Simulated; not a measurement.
Geometry (Å), basis def2-TZVPD:
```xyz
1

V      0.00000     0.00000     0.00000
```

Output of a run of the program:

```
Functional definition: PBE0
integrals: 0.01 GiB planned
291 factors; integrals over basis functions are off by at most 1.1e-4 eV
mean field: 0.12 GiB planned
mean field evaluation 1: about -25662.9544 eV, gradient 6.1e1 eV
mean field evaluation 2: about -25663.0069 eV, gradient 6.0e1 eV
mean field evaluation 4: about -25672.3554 eV, gradient 1.0e1 eV
mean field evaluation 8: about -25672.7300 eV, gradient 3.7e-2 eV
mean field evaluation 16: about -25672.7330 eV, gradient 3.0e-3 eV
mean field evaluation 32: about -25672.7437 eV, gradient 2.3e-6 eV
mean field evaluation 64: about -25672.6728 eV, gradient 5.4e-1 eV
mean field evaluation 96: about -25672.7436 eV, gradient 4.8e-2 eV
mean field evaluation 128: about -25662.8121 eV, gradient 1.3e1 eV
mean field evaluation 160: about -25664.7789 eV, gradient 5.9e0 eV
mean field evaluation 192: about -25669.8374 eV, gradient 1.6e1 eV
mean field evaluation 224: about -25672.7328 eV, gradient 5.3e-2 eV
mean field evaluation 256: about -25648.8012 eV, gradient 9.4e1 eV
mean field -25672.74365564 eV, -943.4559277340 hartree, gradient 1.8e-6 eV, S^2 6.000403; 13 other end points of the search recorded, 0 dependent functions left out
reference -25672.74368648 eV, -943.4559288673 hartree; 13, 9 occupied and 35, 39 virtual orbitals, 291 factors
Total energy: -25672.74368648 eV, -943.4559288673 hartree
```

Task: Write an input that produces this run.

Result: This is not unique; one that fits is 
Input:
```yaml
crystal:
  periodic: [false, false, false]
  atoms:
    - {symbol: V, position_ang: [0.00000000, 0.00000000, 0.00000000]}
basis:
  gaussian:
    orbitals: def2-TZVPD
hamiltonian:
  xc: {name: PBE0}
total_charge: 1
magnetization: {spin_polarized: true, initial_magnetization: 4}
scf: {lower_state_search: full}
```
